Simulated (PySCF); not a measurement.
## Spinor energies of Cm⁹²⁺ (curium, charge +92)

Start: [He] 2s2. Calculated with PySCF 2.14 in an uncontracted even-tempered set (16 s from 24 bohr⁻², ratio 2.6; 14 p from 31 bohr⁻², ratio 2.6; 7 d from 32 bohr⁻², ratio 2.8; 4 f from 600 bohr⁻², ratio 2.8): generalised Hartree-Fock with the X2C-1e Hamiltonian and a Gaussian nucleus; spin-orbit coupling (SO) screened by Boettger's factors.

```csv
spinor shell,electrons,"ε, screened SO (eV)",weight of nominal j (screened SO),"rms radius, screened SO (bohr)"
1s1/2,2,-142418.0,1.000,0.0142
2s1/2,2,-36068.0,1.000,0.0559
```

```
   quantity   screened SO
E (hartree)  -13320.08409
        M_J             0
       ⟨J²⟩         0.000
       ⟨L²⟩         0.000
       ⟨S²⟩         0.000
```

Breit and QED terms are absent; they matter most for the inner s and p1/2 levels.

Densities and radii are taken from the X2C orbitals without a picture-change correction, which distorts them close to the nucleus.
